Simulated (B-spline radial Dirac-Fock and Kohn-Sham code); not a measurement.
## Ac³⁴⁺: scattering cross sections and density moments

System: the Ac³⁴⁺ ion, [Kr] 4d10 4f9.

The run's input, task.json:

```json
{"items": [{
  "Z": 89,
  "q": 34,
  "cfg": [[1, 0, 2], [2, 0, 2], [2, 1, 6], [3, 0, 2], [3, 1, 6], [3, 2, 10], [4, 0, 2], [4, 1, 6], [4, 2, 10], [4, 3, 9]],
  "A": 227,
  "rrms": 5.6697,
  "do": ["scatter"],
  "s": [0.0, 0.09, 0.1, 0.13, 0.16, 0.19, 0.24, 0.29, 0.36, 0.44, 0.54, 0.66, 0.81, 1.0, 1.23, 1.51, 1.85, 2.27, 2.79, 3.42, 4.2, 5.15, 6.32],
  "pz": [0, 0.1, 0.14, 0.2, 0.28, 0.39, 0.56, 0.78, 1.1, 1.6, 2.2, 3.1, 4.3, 6.1, 8.6, 12.0, 17.0, 24.0, 34.0, 48.0, 68.0],
  "hv_scatter": [2000, 5000, 17479.3, 20000, 100000, 200000, 500000, 1000000]
}]}
```

Launch: `python xray_run.py task.json out`

These are calculated numbers from a radial B-spline solver; the model is Dirac-Fock densities.

* Sum of ⟨r⟩: 12.53 bohr
* Sum of ⟨r²⟩: 4.217 bohr²
* Sum of ⟨1/r⟩: 697.74 per bohr
* Langevin diamagnetic susceptibility: -3.34 × 10⁻⁶ cm³/mol
* Lamb shielding (α²/3)Σ⟨1/r⟩: 12390 ppm

Coherent scattering is the Thomson cross section weighted by f₀², without anomalous dispersion; incoherent scattering is Klein-Nishina weighted by S. The Lamb formula is the non-relativistic shielding expression. Electron correlation is left out. A dash stands where the photon energy is too low for the impulse approximation behind that column.

```
hν (keV)  coherent (b)  incoherent (b)  incoherent per electron (b)
       2          1983               –                            –
       5          1841               –                            –
 17.4793         929.2           7.665                        0.139
      20         802.8           8.849                        0.161
     100         83.16           20.30                        0.369
     200         25.11           19.58                        0.356
     500         4.688           15.22                        0.277
    1000         1.239           11.41                        0.207
```

Incoherent scattering overtakes coherent scattering between 200 and 500 keV.
